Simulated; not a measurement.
Question: Neutral nobelium: order these configurations by energy. Method: scalar-relativistic Kohn-Sham, LDA (Slater exchange, Perdew-Wang correlation), spin-polarised, spherical densities, finite nucleus; Fermi nuclear charge, rms radius of each element as measured or else 0.836 A^(1/3) + 0.57 fm; computed with a radial shooting solver on a logarithmic mesh with Libxc functionals. Open shells are filled with parallel spins first. [Rn] 5f13 6d1 7s2; [Rn] 5f13 7s2 7p1; [Rn] 5f14 6d1 7s1; [Rn] 5f14 7s1 7p1; [Rn] 5f14 7s2.

Answer: From the lowest, in eV above it: [Rn] 5f14 7s2 0.000; [Rn] 5f14 7s1 7p1 3.253; [Rn] 5f14 6d1 7s1 3.456; [Rn] 5f13 6d1 7s2 7.388; [Rn] 5f13 7s2 7p1 8.277.

Time and hardware: 5 timed runs behind this took 0.28 to 2.8 s of wall time each (median 0.3 s), on one thread (processor not recorded).
